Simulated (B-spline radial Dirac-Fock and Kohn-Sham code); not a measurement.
**How the binding energies of U⁷⁴⁺ add up**

System: uranium as U⁷⁴⁺ in the configuration [Ne] 3s2 3p6; nuclear rms radius 5.8571 fm (A = 238).

Input file task.json (cfg lists n, l and occupation; rrms is the nuclear radius in fm):

```json
{"items": [{
  "Z": 92,
  "q": 74,
  "cfg": [[1, 0, 2], [2, 0, 2], [2, 1, 6], [3, 0, 2], [3, 1, 6]],
  "A": 238,
  "rrms": 5.8571,
  "do": ["binding"]
}]}
```

Command: `python xray_run.py task.json out`

Level of theory: Dirac-Fock energy differences between relaxed states, corrected for Breit and QED terms; a B-spline atomic structure program. Electron correlation is not included. Energies are counted from the vacuum level.

All terms are in eV, carry their sign (relaxation lowers the binding energy) and add up to the binding energy; ⟨r⟩ is the mean radius of the orbital in the initial state.

| subshell | −ε (Koopmans) | relaxation | Breit | self-energy | vacuum polarisation | binding energy | ⟨r⟩ (bohr) |
| --- | --- | --- | --- | --- | --- | --- | --- |
| 1s | 122879.9 | -41.11 | -482.63 | -341.82 | 85.22 | 122099.5 | 0.014 |
| 2s | 28172.2 | -9.26 | -59.82 | -57.02 | 13.66 | 28059.8 | 0.056 |
| 2p1/2 | 27417.7 | -12.70 | -95.62 | -5.34 | 1.63 | 27305.7 | 0.045 |
| 2p3/2 | 23523.1 | -9.23 | -49.39 | -5.60 | -0.36 | 23458.5 | 0.055 |
| 3s | 11069.7 | -1.17 | -14.37 | -15.19 | 3.61 | 11042.5 | 0.139 |
| 3p1/2 | 10762.3 | -1.53 | -23.41 | -2.02 | 0.51 | 10735.9 | 0.130 |
| 3p3/2 | 9730.2 | -1.10 | -12.04 | -1.91 | -0.10 | 9715.0 | 0.145 |

For the deepest level, K (1s), the Breit terms make up -0.395 % of the binding energy, QED -0.210 % and orbital relaxation -0.034 %.

Spin-orbit splittings: 2p 3847.2 eV, 3p 1020.9 eV.

Going to the tabulated ground configuration of the next ion removes an electron from M3 (3p3/2), computed at 9715.0 eV. NIST lists 9720 ± 90 eV as the ionisation energy of this species (theoretical), +5.00 eV from the computed value, within the stated uncertainty.
